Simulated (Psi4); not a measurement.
Here is a job for Psi4.
```
memory 2 GB

molecule mol {
0 2
C     3.414593   -0.609947   -0.310034
O     2.457916    0.314918    0.143536
C     1.137628   -0.123445   -0.061754
C     0.224546    0.917613    0.454378
O    -1.117704    0.872543    0.437856
C    -1.845700   -0.149177   -0.061232
C    -3.314333    0.155219    0.066355
O    -1.372849   -1.152748   -0.547174
H     4.388883   -0.172622   -0.103185
H     3.315515   -0.790522   -1.387380
H     3.323989   -1.568000    0.216270
H     0.965519   -1.090683    0.449144
H     0.954134   -0.314796   -1.136809
H     0.622736    1.811374    0.897271
H    -3.883870   -0.761128   -0.053120
H    -3.521276    0.609633    1.031148
H    -3.604926    0.857457   -0.713359
}

set {
  basis 6-31g
  reference uks
}

energy('b3lyp')
print_variables()
```

**Question.** What is the computed number of basis functions (B3LYP/6-31G (Psi4))?

**Answer.** 90

**Question.** What is the computed dipole moment (B3LYP/6-31G)?

**Answer.** 0.70 D

**Question.** What <S^2> does B3LYP/6-31G give?

**Answer.** 0.755

**Question.** Estimate the total energy that B3LYP/6-31G returns for this input.

**Answer.** -421.4056 Eh

These values belong to the state on which the SCF converged, which isn't shown to be the lowest.
